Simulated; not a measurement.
# Nudged elastic band run: BBrClFH₂

Input:

```yaml
crystal:
  periodic: [false, false, false]
  atoms:
    - { symbol: B, position_ang: [-0.001311, -0.517315, -0.038475] }
    - { symbol: Cl, position_ang: [0.008853, -0.88632, 1.68349] }
    - { symbol: F, position_ang: [1.129685, -0.519253, -0.679695] }
    - { symbol: H, position_ang: [-1.020685, -0.292732, -0.605166] }
    - { symbol: Br, position_ang: [0.073796, 3.223271, 1.005924] }
    - { symbol: H, position_ang: [0.088361, 2.505348, 2.217223] }
basis:
  gaussian: { orbitals: def2-SVP }
hamiltonian:
  xc: hf
neb:
  order_check: false
  images: 5
  f_tol: 0.05
  max_iterations: 60
  final_atoms:
    - { symbol: B, position_ang: [0.02336266, 0.46348686, -0.5817017] }
    - { symbol: Cl, position_ang: [-0.0276211, -0.15516806, 2.87537372] }
    - { symbol: F, position_ang: [1.14110198, -0.17403244, -0.74933265] }
    - { symbol: H, position_ang: [-1.01904841, -0.10303801, -0.61971218] }
    - { symbol: Br, position_ang: [0.0812971, 2.37343945, -0.33063073] }
    - { symbol: H, position_ang: [0.07960677, 1.1083112, 2.98930454] }
  initial_path:
    images:
      - { positions_ang: [[-0.001311, -0.517315, -0.038475], [0.008853, -0.88632, 1.68349], [1.129685, -0.519253, -0.679695], [-1.020685, -0.292732, -0.605166], [0.073796, 3.223271, 1.005924], [0.088361, 2.505348, 2.217223]] }
      - { positions_ang: [[-0.002112, -0.35186727, -0.01844322], [0.00380822, -0.57107517, 1.86571213], [1.13316318, -0.36401281, -0.66523078], [-1.02495429, -0.20678902, -0.59493202], [0.08820686, 2.88939851, 0.89679024], [0.08058703, 2.11734475, 2.09940465]] }
      - { positions_ang: [[-0.002913, -0.18641955, 0.00158856], [-0.00123655, -0.25583033, 2.04793426], [1.13664136, -0.20877262, -0.65076656], [-1.02922358, -0.12084604, -0.58469805], [0.10261772, 2.55552603, 0.78765648], [0.07281305, 1.72934151, 1.98158631]] }
      - { positions_ang: [[-0.00371399, -0.02097182, 0.02162034], [-0.00628133, 0.0594145, 2.23015638], [1.14011954, -0.05353243, -0.63630234], [-1.03349288, -0.03490305, -0.57446407], [0.11702858, 2.22165354, 0.67852272], [0.06503908, 1.34133826, 1.86376796]] }
      - { positions_ang: [[0.00531156, 0.14051441, -0.17948701], [-0.01339459, -0.01211302, 2.44522883], [1.14044702, -0.0936991, -0.67397911], [-1.02867805, -0.0576147, -0.58954677], [0.10511809, 2.27224884, 0.34213824], [0.06989498, 1.26366257, 2.23894682]] }
      - { positions_ang: [[0.01433711, 0.30200064, -0.38059435], [-0.02050784, -0.08364054, 2.66030127], [1.1407745, -0.13386577, -0.71165588], [-1.02386323, -0.08032636, -0.60462948], [0.0932076, 2.32284415, 0.00575376], [0.07475087, 1.18598689, 2.61412568]] }
      - { positions_ang: [[0.02336266, 0.46348686, -0.5817017], [-0.0276211, -0.15516806, 2.87537372], [1.14110198, -0.17403244, -0.74933265], [-1.01904841, -0.10303801, -0.61971218], [0.0812971, 2.37343945, -0.33063073], [0.07960677, 1.1083112, 2.98930454]] }
```

Launched with:

```bash
$ dft run input.yaml --threads 1 --pin off --max-ram 2048MiB --backend cpu --events-out ev --progress --plain --runs-dir out
```

Output, in part (warnings, iteration lines, the closing report on the highest movable image, with atoms numbered from 0):

```
NEB end point (image 0): max|allowed force component| = 5.691e-3 eV/Å (the criterion of neb.relax_end_points is 1.000e-2)
NEB end point (image 6): max|allowed force component| = 2.217e-2 eV/Å (the criterion of neb.relax_end_points is 1.000e-2)
NEB iter   1: max|band force component| = 7.464e0 eV/Å  barrier→ = 3.8812 eV  barrier← = 3.6920 eV  Δτ_max = 0.2000 Å  (250 SCF iters)
NEB iter   2: max|band force component| = 2.287e0 eV/Å  barrier→ = 2.1235 eV  barrier← = 1.9342 eV  Δτ_max = 0.2000 Å  (174 SCF iters)
NEB iter   3: max|band force component| = 1.369e0 eV/Å  barrier→ = 1.9553 eV  barrier← = 1.7661 eV  Δτ_max = 0.1989 Å  (162 SCF iters)
NEB iter   4: max|band force component| = 1.158e0 eV/Å  barrier→ = 1.8814 eV  barrier← = 1.6922 eV  Δτ_max = 0.1283 Å  (167 SCF iters)
NEB iter   5: max|band force component| = 5.924e-1 eV/Å  barrier→ = 1.8299 eV  barrier← = 1.6407 eV  Δτ_max = 0.1926 Å  (169 SCF iters)
NEB iter   6: max|band force component| = 3.223e0 eV/Å  barrier→ = 1.8323 eV  barrier← = 1.6431 eV  Δτ_max = 0.1019 Å  (173 SCF iters)
NEB iter   7: max|band force component| = 1.711e0 eV/Å  barrier→ = 1.7900 eV  barrier← = 1.6008 eV  Δτ_max = 0.1268 Å  (168 SCF iters)
NEB iter   8: max|band force component| = 1.610e0 eV/Å  barrier→ = 1.7526 eV  barrier← = 1.5634 eV  Δτ_max = 0.1978 Å  (172 SCF iters)
NEB iter   9: max|band force component| = 2.092e0 eV/Å  barrier→ = 1.5329 eV  barrier← = 1.3437 eV  Δτ_max = 0.1002 Å  (172 SCF iters)
NEB iter  10: max|band force component| = 2.976e0 eV/Å  barrier→ = 1.5574 eV  barrier← = 1.3682 eV  Δτ_max = 0.0502 Å  (171 SCF iters)
NEB iter  11: max|band force component| = 9.537e-1 eV/Å  barrier→ = 1.4865 eV  barrier← = 1.2973 eV  Δτ_max = 0.1000 Å  (170 SCF iters)
NEB iter  12: max|band force component| = 4.684e0 eV/Å  barrier→ = 1.5450 eV  barrier← = 1.3558 eV  Δτ_max = 0.0497 Å  (171 SCF iters)
NEB iter  13: max|band force component| = 2.159e0 eV/Å  barrier→ = 1.4691 eV  barrier← = 1.2799 eV  Δτ_max = 0.0696 Å  (171 SCF iters)
NEB iter  14: max|band force component| = 7.250e-1 eV/Å  barrier→ = 1.5970 eV  barrier← = 1.4078 eV  Δτ_max = 0.0986 Å  (171 SCF iters)
NEB iter  15: max|band force component| = 1.157e0 eV/Å  barrier→ = 1.5884 eV  barrier← = 1.3992 eV  Δτ_max = 0.0502 Å  (170 SCF iters)
NEB iter  16: max|band force component| = 1.251e0 eV/Å  barrier→ = 1.5697 eV  barrier← = 1.3805 eV  CI = image 3  Δτ_max = 0.1005 Å  (169 SCF iters)
NEB iter  17: max|band force component| = 1.805e0 eV/Å  barrier→ = 1.7586 eV  barrier← = 1.5694 eV  CI = image 3  Δτ_max = 0.0501 Å  (168 SCF iters)
NEB iter  18: max|band force component| = 4.074e-1 eV/Å  barrier→ = 1.7864 eV  barrier← = 1.5972 eV  CI = image 3  Δτ_max = 0.0434 Å  (168 SCF iters)
NEB iter  19: max|band force component| = 1.993e-1 eV/Å  barrier→ = 1.7822 eV  barrier← = 1.5929 eV  CI = image 3  Δτ_max = 0.0309 Å  (174 SCF iters)
NEB iter  20: max|band force component| = 3.299e-1 eV/Å  barrier→ = 1.7768 eV  barrier← = 1.5876 eV  CI = image 3  Δτ_max = 0.0154 Å  (173 SCF iters)
NEB iter  21: max|band force component| = 5.488e-1 eV/Å  barrier→ = 1.7765 eV  barrier← = 1.5873 eV  CI = image 3  Δτ_max = 0.0078 Å  (172 SCF iters)
NEB iter  22: max|band force component| = 2.877e-1 eV/Å  barrier→ = 1.7764 eV  barrier← = 1.5871 eV  CI = image 3  Δτ_max = 0.0156 Å  (176 SCF iters)
NEB iter  23: max|band force component| = 1.101e-1 eV/Å  barrier→ = 1.7763 eV  barrier← = 1.5871 eV  CI = image 3  Δτ_max = 0.0314 Å  (162 SCF iters)
NEB iter  24: max|band force component| = 1.170e0 eV/Å  barrier→ = 1.7763 eV  barrier← = 1.5871 eV  CI = image 3  Δτ_max = 0.0154 Å  (151 SCF iters)
NEB iter  25: max|band force component| = 5.072e-1 eV/Å  barrier→ = 1.7763 eV  barrier← = 1.5871 eV  CI = image 3  Δτ_max = 0.0308 Å  (149 SCF iters)
NEB iter  26: max|band force component| = 2.352e-1 eV/Å  barrier→ = 1.7763 eV  barrier← = 1.5871 eV  CI = image 3  Δτ_max = 0.0626 Å  (145 SCF iters)
NEB iter  27: max|band force component| = 2.061e0 eV/Å  barrier→ = 1.7763 eV  barrier← = 1.5871 eV  CI = image 3  Δτ_max = 0.0299 Å  (144 SCF iters)
NEB iter  28: max|band force component| = 9.973e-1 eV/Å  barrier→ = 1.7763 eV  barrier← = 1.5871 eV  CI = image 3  Δτ_max = 0.0622 Å  (144 SCF iters)
NEB iter  29: max|band force component| = 3.946e-1 eV/Å  barrier→ = 1.7763 eV  barrier← = 1.5871 eV  CI = image 3  Δτ_max = 0.1260 Å  (143 SCF iters)
NEB iter  30: max|band force component| = 4.549e0 eV/Å  barrier→ = 1.7763 eV  barrier← = 1.5871 eV  CI = image 3  Δτ_max = 0.0598 Å  (145 SCF iters)
NEB iter  31: max|band force component| = 1.703e0 eV/Å  barrier→ = 1.7763 eV  barrier← = 1.5871 eV  CI = image 3  Δτ_max = 0.1208 Å  (141 SCF iters)
NEB iter  32: max|band force component| = 9.216e-1 eV/Å  barrier→ = 1.7763 eV  barrier← = 1.5871 eV  CI = image 3  Δτ_max = 0.1067 Å  (141 SCF iters)
NEB iter  33: max|band force component| = 3.021e0 eV/Å  barrier→ = 1.7763 eV  barrier← = 1.5871 eV  CI = image 3  Δτ_max = 0.0527 Å  (138 SCF iters)
NEB iter  34: max|band force component| = 8.744e-1 eV/Å  barrier→ = 1.7763 eV  barrier← = 1.5871 eV  CI = image 3  Δτ_max = 0.0254 Å  (141 SCF iters)
NEB iter  35: max|band force component| = 1.591e-1 eV/Å  barrier→ = 1.7763 eV  barrier← = 1.5871 eV  CI = image 3  Δτ_max = 0.0192 Å  (143 SCF iters)
NEB iter  36: max|band force component| = 7.975e-2 eV/Å  barrier→ = 1.7763 eV  barrier← = 1.5871 eV  CI = image 3  Δτ_max = 0.0224 Å  (142 SCF iters)
NEB iter  37: max|band force component| = 1.713e-1 eV/Å  barrier→ = 1.7763 eV  barrier← = 1.5871 eV  CI = image 3  Δτ_max = 0.0110 Å  (142 SCF iters)
NEB iter  38: max|band force component| = 7.276e-2 eV/Å  barrier→ = 1.7763 eV  barrier← = 1.5871 eV  CI = image 3  Δτ_max = 0.0112 Å  (139 SCF iters)
NEB iter  39: max|band force component| = 4.793e-1 eV/Å  barrier→ = 1.7763 eV  barrier← = 1.5871 eV  CI = image 3  Δτ_max = 0.0054 Å  (142 SCF iters)
NEB iter  40: max|band force component| = 2.686e-1 eV/Å  barrier→ = 1.7763 eV  barrier← = 1.5871 eV  CI = image 3  Δτ_max = 0.0082 Å  (142 SCF iters)
NEB iter  41: max|band force component| = 2.907e-2 eV/Å  barrier→ = 1.7763 eV  barrier← = 1.5871 eV  CI = image 3  Δτ_max = 0.0000 Å  (378 SCF iters)
Total energy: -85897.62823120 eV, -3156.6796139930 hartree
Atom 0 at     0.019597     0.198974     0.063008 Å, force     0.000011    -0.000018    -0.000031 eV/Å
Atom 1 at     0.014449    -0.219251     2.044209 Å, force    -0.000005    -0.000000     0.000007 eV/Å
Atom 2 at     1.154283    -0.162092    -0.469288 Å, force    -0.000005     0.000008     0.000011 eV/Å
Atom 3 at    -1.042945    -0.026312    -0.405784 Å, force    -0.000002     0.000006     0.000014 eV/Å
Atom 4 at     0.077554     2.415556     0.522844 Å, force    -0.000002     0.000007     0.000002 eV/Å
Atom 5 at     0.055760     1.306125     1.828313 Å, force     0.000002    -0.000001    -0.000003 eV/Å
Dipole moment:    -0.173163    -0.051854     0.156576 e Å
```

The forces met the threshold. Neighbouring images differ by up to 1.4 eV, so the band resolves the path poorly. A vibrational analysis at the climbing image gives one clearly imaginary mode, 1368i cm⁻¹: a first-order saddle point. The orbitals stay closed-shell, which can raise the energy where a bond breaks towards radicals; this wasn't checked here.

Final band (atoms are numbered from 1 in the order of the input):

| image | path coordinate (Å) | energy (eV) | B1–Cl2 (Å) | Br5–H6 (Å) | B1–Br5 (Å) |
| --- | --- | --- | --- | --- | --- |
| 0 | 0.00 | 0.00 | 1.76 | 1.41 | 3.88 |
| 1 | 0.70 | 0.04 | 1.77 | 1.41 | 3.46 |
| 2 | 1.40 | 0.42 | 1.80 | 1.42 | 2.87 |
| 3 | 2.10 | 1.78 | 2.02 | 1.71 | 2.26 |
| 4 | 2.74 | 0.66 | 2.60 | 2.28 | 1.99 |
| 5 | 3.39 | 0.24 | 3.15 | 2.89 | 1.94 |
| 6 | 4.04 | 0.19 | 3.51 | 3.55 | 1.93 |

Time of the run: 5.9 min on 1 thread of Arm Neoverse V1 (shared host), peak memory 0.18 GiB.
